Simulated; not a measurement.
Reactions of `C[O][GeH]([F])[Cl]`.

Computed with an electronic-structure code on PBE0-D4/def2-TZVP structures; ΔE is electronic, products minus reactants. CCSD(T)/CBS adds triple-zeta CCSD(T) − MP2 to the extrapolated MP2 energy (def2 sets, frozen cores). This one scheme is used for every species. Functionals use def2-TZVPP. B3LYP here is the variant with VWN-RPA as its local correlation; programs differ in this. def2 core potentials past Kr. For Ge, I outer-core shells are correlated without core-valence functions, which leaves a few kJ/mol of doubt a bond. Scalar relativity is left out up to krypton. Each species was taken in one conformer, which may not be the lowest.

```
                                                                                 reaction  CCSD(T)/CBS(def2) (kJ/mol)
                `C[O][GeH]([F])[Cl]` + `N#C[SiH2]P` → `C[O][GeH]([F])[C]#N` + `P[SiH2]Cl`                           ?
  `C[O][GeH]([F])[Cl]` + `[CH3][AlH][SiH2]S` → `[CH3][GeH]([F])[Cl]` + `C[O][AlH][SiH2]S`                        -108
                             `C[O][GeH]([F])[Cl]` + `CC` → `C[CH2][GeH]([F])[Cl]` + CH₃OH                          38
                      `C[O][GeH]([F])[Cl]` + `C=C(C)I` → `[F][GeH]([Cl])[I]` + `C=C(C)OC`                         -40
    `C[O][GeH]([F])[Cl]` + `CS[Si](Cl)(Cl)SC` → `C[O][GeH]([Cl])[S]C` + `CS[Si](F)(Cl)Cl`                           ?
`C[O][GeH]([F])[Cl]` + `N=C([SiH3])O[SiH3]` → `C[O][GeH]([Cl])[O][SiH3]` + `N=C(F)[SiH3]`                          29
      `C[O][GeH]([F])[Cl]` + `C[SiH](Cl)[GeH3]` → `[F][GeH]([Cl])[GeH3]` + `CO[SiH](C)Cl`                         -85
                  `C[O][GeH]([F])[Cl]` + `O=C[SiH2]F` → `F[SiH2][GeH]([F])[Cl]` + `COC=O`                         -30
      `C[O][GeH]([F])[Cl]` + `NC(N)([SiH3])S` → `C[O][GeH]([NH2])[Cl]` + `NC(F)([SiH3])S`                           ?
       `C[O][GeH]([F])[Cl]` + `S[Si](S)(Cl)Cl` → `C[O][GeH]([F])[SH]` + `S[Si](Cl)(Cl)Cl`                         -12
```

Q: Fill in the missing values. (Estimate.)

A: The calculation gave: `C[O][GeH]([F])[Cl]` + `N#C[SiH2]P` → `C[O][GeH]([F])[C]#N` + `P[SiH2]Cl`: +7.2 kJ/mol; `C[O][GeH]([F])[Cl]` + `CS[Si](Cl)(Cl)SC` → `C[O][GeH]([Cl])[S]C` + `CS[Si](F)(Cl)Cl`: -66.8 kJ/mol; `C[O][GeH]([F])[Cl]` + `NC(N)([SiH3])S` → `C[O][GeH]([NH2])[Cl]` + `NC(F)([SiH3])S`: +43.6 kJ/mol.

Largest T1 diagnostic: 0.015, for `COC=O`.

Wall times of runs on species here (5 to 13 atoms): PBE0-D4/def2-TZVPP single point (31 runs), 0.65 to 9 s each on 2 to 4 threads, plus one NVIDIA H100 GPU for 3 of the runs; PBE0-D4/def2-TZVP relaxation (30 runs), 2.7 s to 2.6 min each on 2 to 4 threads, plus one NVIDIA H100 GPU for 7 of the runs; CCSD(T)/def2-TZVPP single point (31 runs), 4.4 s to 5.2 min each on 2 to 4 threads, plus one NVIDIA H100 GPU for 7 of the runs; PBE0-D4/def2-TZVP vibrational analysis (20 runs), 20 s to 3.9 min each on 2 to 4 threads, plus one NVIDIA H100 GPU for one of the runs. They ran on various AMD EPYC, Arm Neoverse and Intel Xeon processors (where recorded). Some hosts and some GPUs were shared with other jobs. The program was a development build.
